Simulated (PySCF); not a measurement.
Here is a job for PySCF.
```python
from pyscf import gto, scf, dft

mol = gto.Mole()
mol.atom = '''
    C     1.42745564   -0.35252996    0.80410118
    Se    0.01857231    0.17766848   -0.43947715
    C    -1.49174355   -0.26246801    0.71714532
    H     1.32047632   -1.40944573    1.03668694
    H     2.38153568   -0.17314924    0.31701118
    H     1.35160354    0.24752203    1.70786870
    H    -1.46408325   -1.32353763    0.95374167
    H    -2.40230747   -0.02556005    0.17451211
    H    -1.43295603    0.33343014    1.62492343
'''
mol.basis = 'def2-tzvp'
mol.verbose = 4
mol.build()

mf = dft.RKS(mol)
mf.xc = 'bhandhlyp'
mf.grids.atom_grid = (99, 590)
mf.grids.prune = None
mf.kernel()
```

Task: Estimate the HOMO-LUMO gap that BHANDHLYP/def2-TZVP (PySCF) returns for this input.

Result: 8.30 eV

Task: Predict the total energy from BHANDHLYP/def2-TZVP.

Result: -2481.3341 Eh

Task: Give the nuclear repulsion energy at the level BHANDHLYP/def2-TZVP.

Result: 186.3433 Eh

Task: What number of basis functions does BHANDHLYP/def2-TZVP give?

Result: 146

Task: What Mulliken (on the basis functions themselves) charges in atom order does BHANDHLYP/def2-TZVP give?

Result: C1 -0.41, Se2 0.02, C3 -0.41, H4 0.13, H5 0.14, H6 0.13, H7 0.13, H8 0.14, H9 0.13

Task: Roughly what does it cost on one core?

Result: very roughly 70 core-seconds.
